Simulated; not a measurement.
Consider the substitution at a C–S bond: `C[S][Ge][NH2]` + `FB[SeH]` → `C[Se]BF` + `[NH2][Ge][SH]`.

Gas-phase electronic energies from the program, PBE0-D4/def2-TZVP geometries. CBS: MP2 limit from def2 TZ/QZ plus the TZ coupled-cluster correction, frozen cores. Functionals use def2-TZVPP. For Ge, Se outer-core shells are correlated without core-valence functions, which leaves a few kJ/mol of doubt a bond. Scalar relativity is left out up to krypton. One conformer a species, not always the lowest.

```tsv
level	ΔE (kJ/mol)	difference from CCSD(T)/CBS
r2SCAN-D4	-12.3	0.3
PBE0-D4	-11.8	0.8
B2PLYP	-14.2	-1.6
PBE	-12.9	-0.3
PBE0	-12.5	0.1
MP2/def2-TZVPP	-15.2	-2.6
SCS-MP2/def2-TZVPP	-15.3	-2.7
HF/CBS(def2)	-13.4	-0.8
MP2/CBS(def2)	-12.5	0.1
CCSD/CBS(def2)	-12.8	-0.2
CCSD(T)/CBS	-12.6	0
```

Largest T1 diagnostic among the species: 0.014.

CCSD(T)/CBS has its own doubt, a few kJ/mol and more with outer-core shells, so smaller differences from it don't rank the levels.

Wall-clock times of runs on species here: PBE0-D4/def2-TZVP vibrational analysis (3 runs), 29 to 93 s each. They ran on 2 to 4 threads of Arm Neoverse V2 (where recorded). Some shared hosts; development build.
